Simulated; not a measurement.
Fm XXXI, configuration [Xe] 4f14 5d2. All-electron calculation, Dirac Kohn-Sham, LB94 model potential, spin-unpolarised, spherical densities, finite nucleus; open shells fill j = l - 1/2 first; Fermi nuclear charge, rms radius 5.89 fm (estimated from 0.836 A^(1/3) + 0.57 fm). Program: a radial shooting solver on a logarithmic mesh with Libxc functionals.

X-ray form factor f0, the Fourier transform of the density (f0(0) = 70):

sin(theta)/lambda (1/angstrom)  f0 (electrons)
0.05                                    69.860
0.1                                     69.445
0.15                                    68.763
0.2                                     67.831
0.25                                    66.668
0.3                                     65.299
0.4                                     62.059
0.5                                     58.352
0.6                                     54.418
0.8                                     46.650
1                                       39.801
1.25                                    32.922
1.5                                     27.613
2                                       20.228

Timing: the calculation behind this took 0.15 s on one thread (processor not recorded).
